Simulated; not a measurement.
Born–Oppenheimer molecular dynamics of C$_{2}$H$_{5}$ClO$_{2}$Si (11 atoms, charge 0, multiplicity 1). It starts from a relaxed structure.

Level of theory: UKS PBE/STO-3G.

```yaml
ensemble: NVT, Langevin thermostat
time_step: 4 fs
steps_asked: 40
set_temperature: 3000 K
friction: 0.001 /fs
seed: 895147
```

First frame:

```xyz
11
Properties=species:S:1:pos:R:3
O -2.407 0.675 -0.352
C -1.786 0.939 0.713
O -0.546 0.331 1.121
C -0.133 -0.659 0.070
Si 1.553 -0.235 -0.694
Cl 3.079 -0.463 0.749
H -2.067 1.671 1.522
H -0.940 -0.634 -0.709
H -0.119 -1.667 0.543
H 1.588 1.146 -1.158
H 1.844 -1.161 -1.784
```

What does the run give?

The calculation hadn't finished when its time ran out.

```yaml
steps_done: 28
time_covered: 112 fs
mean_temperature_over_the_second_half: 130833 K
spread_of_the_potential_energy_over_the_second_half: 328.9 meV per atom
mean_potential_energy_of_the_second_half_above_the_start: 3383.8 meV per atom
```

The temperature shot up to 140000 K, far beyond the bath's, so the integration failed: the time step of 4 fs is too long for the fastest motions that this run met, and the later frames carry no physical meaning.

What happens to the structure?

Parted: C2–O3 1.44 → 8.86 Å, C2–H7 1.13 → 14.89 Å, O3–C4 1.50 → 11.34 Å, C4–Si5 1.90 → 11.65 Å, C4–H8 1.12 → 68.26 Å, C4–H9 1.11 → 109.97 Å. It ends as C + CO + Cl + H + H + H + H + H + O + Si. Pairs count as bonded within 1.25 times the sum of covalent radii (0.12 Å more for H–H). The details hang on the random start.

How do temperature and energy run in time?


| time (fs) | T (K) | potential energy less start (eV) |
| --- | --- | --- |
| 0.0 | 2727 | 0.000 |
| 4.0 | 5640 | 5.427 |
| 8.0 | 19627 | 10.635 |
| 12.0 | 29629 | 16.389 |
| 16.0 | 73358 | 25.470 |
| 20.0 | 120988 | 22.271 |
| 24.0 | 119154 | 23.608 |
| 28.0 | 119637 | 22.030 |
| 32.0 | 119595 | 20.713 |
| 36.0 | 119340 | 23.303 |
| 40.0 | 118294 | 23.180 |
| 44.0 | 115799 | 24.969 |
| 48.0 | 114468 | 24.459 |
| 52.0 | 114587 | 22.863 |
| 56.0 | 116761 | 29.866 |
| 60.0 | 133980 | 30.748 |
| 64.0 | 128450 | 44.591 |
| 68.0 | 139411 | 32.770 |
| 72.0 | 137586 | 35.633 |
| 76.0 | 136191 | 36.765 |
| 80.0 | 134613 | 37.299 |
| 84.0 | 132909 | 37.894 |
| 88.0 | 131509 | 38.039 |
| 92.0 | 130812 | 38.484 |
| 96.0 | 130190 | 38.903 |
| 100.0 | 128469 | 39.321 |
| 104.0 | 127580 | 39.143 |
| 108.0 | 127086 | 39.345 |
| 112.0 | 126944 | 39.526 |

The run took 22 min on 1 thread of Intel(R) Xeon(R) Processor @ 2.50GHz (Skylake/Cascade Lake), on a shared host, peak memory 0.14 GiB.
